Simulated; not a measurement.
Input (BHLYP/def2-TZVP):

Input:
```yaml
crystal:
  periodic: [false, false, false]
  atoms:
    - {symbol: Lu, position_ang: [-0.00000000, -0.00000000, -0.02644740]}
    - {symbol: H, position_ang: [0.00000000, 0.00000000, 1.87776509]}
basis:
  gaussian:
    orbitals: def2-TZVP
hamiltonian:
  xc: {name: BHLYP}
output: {forces: true}
```

Output:

```
Functional definition: BHLYP
integrals: 0.05 GiB planned
727 factors; integrals over basis functions are off by at most 1.9e-3 eV
mean field: 0.34 GiB planned
mean field evaluation 1: about -33631.5596 eV, gradient 1.8e1 eV
mean field evaluation 2: about -33631.9398 eV, gradient 3.2e1 eV
mean field evaluation 4: about -33632.4280 eV, gradient 1.3e0 eV
mean field evaluation 8: about -33632.4336 eV, gradient 2.3e-2 eV
mean field evaluation 16: about -33632.4336 eV, gradient 3.3e-5 eV
mean field -33632.43360361 eV, -1235.9691380503 hartree, gradient 3.3e-5 eV, S^2 0.000000; 0 other end points of the search recorded, 0 dependent functions left out
the calculation of the forces begins
reference -33632.43372099 eV, -1235.9691423639 hartree; 22, 22 occupied and 80, 80 virtual orbitals, 727 factors
Total energy: -33632.43372099 eV, -1235.9691423639 hartree
Atom 0 at    -0.000000    -0.000000    -0.026447 Å, force    -0.000000    -0.000000    -0.033410 eV/Å
Atom 1 at     0.000000     0.000000     1.877765 Å, force     0.000000     0.000000     0.033410 eV/Å
Dipole moment:     0.000000    -0.000000    -0.361346 e Å
```
